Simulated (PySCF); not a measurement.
PySCF input (TPSSh/def2-TZVPD):

```python
from pyscf import gto, scf, dft

mol = gto.M(
    atom='''
    F    -1.55803598   -1.01360056   -0.02059180
    C    -0.85470957    0.02550051   -0.01885510
    F    -1.49425997    1.10466670   -0.04674259
    Br    0.93139774   -0.02778852    0.02054686
    ''',
    basis='def2-tzvpd',
    charge=1,
    spin=0,
    verbose=4,
)

mf = dft.RKS(mol, xc='tpssh').density_fit(auxbasis='def2-universal-jkfit')
mf.grids.level = 3
mf.conv_tol = 1e-9
mf.max_cycle = 100
mf.max_memory = 1500
mf.kernel()
if not mf.converged:
    mf = mf.newton()
    mf.kernel(mf.make_rdm1())
mf.analyze()
```

Output:

```
PySCF version 2.14.0

[INPUT] verbose = 4
[INPUT] num. atoms = 4
[INPUT] num. electrons = 58
[INPUT] charge = 1
[INPUT] spin (= nelec alpha-beta = 2S) = 0
[INPUT] symmetry False subgroup None
[INPUT] Mole.unit = angstrom
[INPUT] Symbol           X                Y                Z      unit          X                Y                Z       unit  Magmom
[INPUT]  1 F     -1.558035980000  -1.013600560000  -0.020591800000 AA   -2.944261294418  -1.915427458106  -0.038912862412 Bohr   0.0
[INPUT]  2 C     -0.854709570000   0.025500510000  -0.018855100000 AA   -1.615167003345   0.048188979937  -0.035630975051 Bohr   0.0
[INPUT]  3 F     -1.494259970000   1.104666700000  -0.046742590000 AA   -2.823742102201   2.087517521927  -0.088330693453 Bohr   0.0
[INPUT]  4 Br     0.931397740000  -0.027788520000   0.020546860000 AA    1.760086641639  -0.052512692207   0.038827938120 Bohr   0.0

nuclear repulsion = 252.443649015086
number of shells = 60
number of NR pGTOs = 274
number of NR cGTOs = 174
basis = def2-tzvpd
ecp = {}

******** <class 'pyscf.df.df_jk.DFRKS'> ********
method = DFRKS
initial guess = minao
damping factor = 0
level_shift factor = 0
DIIS = <class 'pyscf.scf.diis.CDIIS'>
diis_start_cycle = 1
diis_space = 8
diis_damp = 0
SCF conv_tol = 1e-09
SCF conv_tol_grad = None
SCF max_cycles = 100
direct_scf = False
XC library pyscf.dft.libxc version 7.1.2
    S. Lehtola, C. Steigemann, M. J. T. Oliveira, and M. A. L. Marques,  SoftwareX 7, 1–5 (2018)
XC functionals = tpssh
    V. N. Staroverov, G. E. Scuseria, J. Tao, and J. P. Perdew,  J. Chem. Phys. 119, 12129 (2003)
radial grids:
    Treutler-Ahlrichs [JCP 102, 346 (1995); DOI:10.1063/1.469408] (M4) radial grids

becke partition: Becke, JCP 88, 2547 (1988); DOI:10.1063/1.454033
pruning grids: <function nwchem_prune>
grids dens level: 3
symmetrized grids: False
atomic radii adjust function: <function treutler_atomic_radii_adjust>
small_rho_cutoff = 0
Set gradient conv threshold to 3.16228e-05
Initial guess from minao.
tot grids = 63072
******** <class 'pyscf.df.df.DF'> ********
auxbasis = def2-universal-jkfit
init E= -2811.62533585642
  HOMO = -0.319442277283719  LUMO = -0.0924555361039339  gap/eV = 6.17662
cycle= 1 E= -2811.43947393504  delta_E= 0.186  |g|= 0.888  |ddm|= 1.86
  HOMO = -0.614647415635995  LUMO = -0.504452332700403  gap/eV = 2.99856
cycle= 2 E= -2811.06804141434  delta_E= 0.371  |g|=  1.7  |ddm|= 1.36
  HOMO = -0.601012477884868  LUMO = -0.39812020832079  gap/eV = 5.52098
cycle= 3 E= -2811.57781682271  delta_E= -0.51  |g|= 0.232  |ddm|= 0.929
[...]
cycle= 10 E= -2811.58554139784  delta_E= -9.64e-11  |g|= 3.66e-06  |ddm|= 2.31e-05
  HOMO = -0.574164629303833  LUMO = -0.387758414364249  gap/eV = 5.07237
Extra cycle  E= -2811.58554139784  delta_E= 2.73e-12  |g|= 7.61e-06  |ddm|= 8.96e-06
converged SCF energy = -2811.58554139784
**** SCF Summaries ****
Total Energy =                       -2811.585541397837915
Nuclear Repulsion Energy =             252.443649015085555
One-electron Energy =                -4396.498171324825307
Two-electron Energy =                 1332.468980911901554
Two-electron Coulomb Energy =         1449.707108948991163
DFT Exchange-Correlation Energy =     -117.238128037089595
HOMO-LUMO gap [eV] =                     5.072371471248110
**** MO energy ****
MO #1   energy= -482.87955667187   occ= 2
MO #2   energy= -62.5920585843626  occ= 2
MO #3   energy= -56.3793169704636  occ= 2
MO #4   energy= -56.3756401060792  occ= 2
MO #5   energy= -56.3738791062445  occ= 2
MO #6   energy= -24.9678160021058  occ= 2
MO #7   energy= -24.9678111024405  occ= 2
MO #8   energy= -10.6707704321767  occ= 2
MO #9   energy= -8.93825990726061  occ= 2
MO #10  energy= -6.76177230265103  occ= 2
MO #11  energy= -6.75016710633988  occ= 2
MO #12  energy= -6.74485182223913  occ= 2
MO #13  energy= -2.8852645109815   occ= 2
MO #14  energy= -2.88264646071149  occ= 2
MO #15  energy= -2.87871927065988  occ= 2
MO #16  energy= -2.86964331994019  occ= 2
MO #17  energy= -2.86928105190166  occ= 2
MO #18  energy= -1.61326080258515  occ= 2
MO #19  energy= -1.54670858168333  occ= 2
MO #20  energy= -1.11448794914399  occ= 2
MO #21  energy= -0.952899272138765 occ= 2
MO #22  energy= -0.882508668590684 occ= 2
MO #23  energy= -0.833697826131677 occ= 2
MO #24  energy= -0.831659952242101 occ= 2
MO #25  energy= -0.738013936891428 occ= 2
MO #26  energy= -0.720279546100353 occ= 2
MO #27  energy= -0.700976791650846 occ= 2
MO #28  energy= -0.595864659197673 occ= 2
MO #29  energy= -0.574164629303833 occ= 2
MO #30  energy= -0.387758414364249 occ= 0
MO #31  energy= -0.289283113972871 occ= 0
MO #32  energy= -0.186192057868576 occ= 0
MO #33  energy= -0.138366749513923 occ= 0
MO #34  energy= -0.120624572023513 occ= 0
MO #35  energy= -0.111107352188171 occ= 0
MO #36  energy= -0.103944257961451 occ= 0
MO #37  energy= -0.0869660362860801 occ= 0
MO #38  energy= -0.0834318779532304 occ= 0
MO #39  energy= -0.0663645404407993 occ= 0
MO #40  energy= -0.0628818455825863 occ= 0
MO #41  energy= -0.0342537663362489 occ= 0
MO #42  energy= -0.0315351065635571 occ= 0
MO #43  energy= -0.0123773904155769 occ= 0
MO #44  energy= -0.00968226374273379 occ= 0
MO #45  energy= 0.000775090748548396 occ= 0
MO #46  energy= 0.00292981947028212 occ= 0
MO #47  energy= 0.0115242391306395 occ= 0
MO #48  energy= 0.0563136627724072 occ= 0
MO #49  energy= 0.0674322535352989 occ= 0
MO #50  energy= 0.104743020654712  occ= 0
MO #51  energy= 0.104971470893138  occ= 0
MO #52  energy= 0.11055779746489   occ= 0
MO #53  energy= 0.125426996713039  occ= 0
MO #54  energy= 0.131366004059674  occ= 0
MO #55  energy= 0.132065022790487  occ= 0
MO #56  energy= 0.149980821811485  occ= 0
MO #57  energy= 0.173817531271168  occ= 0
MO #58  energy= 0.193100646261829  occ= 0
MO #59  energy= 0.201219253562978  occ= 0
MO #60  energy= 0.225191222304852  occ= 0
MO #61  energy= 0.23433272226746   occ= 0
MO #62  energy= 0.238401730733919  occ= 0
MO #63  energy= 0.244124230993366  occ= 0
MO #64  energy= 0.266960269261913  occ= 0
MO #65  energy= 0.269615865412832  occ= 0
MO #66  energy= 0.304134619624153  occ= 0
MO #67  energy= 0.349899612145348  occ= 0
MO #68  energy= 0.362219323752651  occ= 0
MO #69  energy= 0.37324790481374   occ= 0
MO #70  energy= 0.391940841398252  occ= 0
MO #71  energy= 0.441840530329608  occ= 0
MO #72  energy= 0.449639482083789  occ= 0
MO #73  energy= 0.476005806587611  occ= 0
MO #74  energy= 0.481870490784543  occ= 0
MO #75  energy= 0.543303730042406  occ= 0
MO #76  energy= 0.567738105565727  occ= 0
MO #77  energy= 0.576273111993349  occ= 0
MO #78  energy= 0.599815099779759  occ= 0
MO #79  energy= 0.618467285681008  occ= 0
MO #80  energy= 0.643945466897824  occ= 0
MO #81  energy= 0.712991171720098  occ= 0
MO #82  energy= 0.761849928432001  occ= 0
MO #83  energy= 0.761932857460583  occ= 0
MO #84  energy= 0.77792086448198   occ= 0
MO #85  energy= 0.801815448109248  occ= 0
MO #86  energy= 0.873096519962151  occ= 0
MO #87  energy= 0.894257418041035  occ= 0
MO #88  energy= 0.961433747768058  occ= 0
MO #89  energy= 0.974517912460396  occ= 0
MO #90  energy= 0.990772102290419  occ= 0
MO #91  energy= 1.04423294181405   occ= 0
MO #92  energy= 1.06161685670055   occ= 0
MO #93  energy= 1.19138999165614   occ= 0
MO #94  energy= 1.22101848682004   occ= 0
MO #95  energy= 1.22647708081638   occ= 0
MO #96  energy= 1.22765514954686   occ= 0
MO #97  energy= 1.24262451701791   occ= 0
MO #98  energy= 1.2819284004891    occ= 0
MO #99  energy= 1.30905040299111   occ= 0
MO #100 energy= 1.32708897132816   occ= 0
MO #101 energy= 1.37375177004852   occ= 0
MO #102 energy= 1.38532413323638   occ= 0
MO #103 energy= 1.43439300941053   occ= 0
MO #104 energy= 1.45526190630762   occ= 0
MO #105 energy= 1.48575580035248   occ= 0
MO #106 energy= 1.5726167130795    occ= 0
MO #107 energy= 1.5891455749347    occ= 0
```
